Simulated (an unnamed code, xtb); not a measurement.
## C4H11ClSi2: 3 structures ranked

3 gas-phase structures of C4H11ClSi2, from a drawn sample of its isomers (lower ones may exist). Each was relaxed with GFN2-xTB; where two conformers were screened, the lower at r2SCAN-D4/def2-SVP is listed:

A. `C=CCC[SiH2][SiH2]Cl`, a singlet
B. `C=C[SiH2]C[Si@H](C)Cl`, a singlet
C. `Cl[SiH2][SiH]1CCCC1`, a singlet

Question: Make a reasoned guess at their ranking by r2SCAN-D4/def2-SVP single-point energy.

Answer: Calculated order at r2SCAN-D4/def2-SVP: C (0.000), B (0.189), A (1.156) eV.

Energies above the lowest of each column, in eV; the last columns are at B3LYP/def2-SVP geometries:

| structure | GFN2-xTB | HF/STO-3G | r2SCAN-D4/def2-SVP | B3LYP/def2-SVP | CCSD(T)/def2-SVP + ΔMP2/def2-TZVPP |
| --- | --- | --- | --- | --- | --- |
| C | 0.000 | 0.000 | 0.000 | 0.000 | 0.029 |
| B | 1.250 | 1.474 | 0.189 | 0.081 | 0.000 |
| A | 0.921 | 2.312 | 1.156 | 0.913 | 1.052 |

CCSD(T)/def2-SVP + ΔMP2/def2-TZVPP has B and C within 1 kcal/mol of each other at the bottom, and every level picks one of them. CCSD(T)/def2-SVP + ΔMP2/def2-TZVPP orders those it was run on as B (0.000), C (0.029), A (1.052) eV. Less than 1 kcal/mol parts B and C, so the order within that pair means little. Flexible structures stand in one conformer each, not always the lowest. The ΔMP2 step shifts differences by up to 0.269 eV, which makes them less sure. ΔMP2 is the change of the MP2 energy from the smaller to the larger basis.

Programs: unnamed code, xtb 6.7.1.

Wall times with 18 atoms in the input: unnamed code (15 runs), 0.22 to 53 s each. They ran on 4 threads of Arm Neoverse V2. The times give a sense of scale. The hosts were shared with other jobs. The unnamed code was a development build.
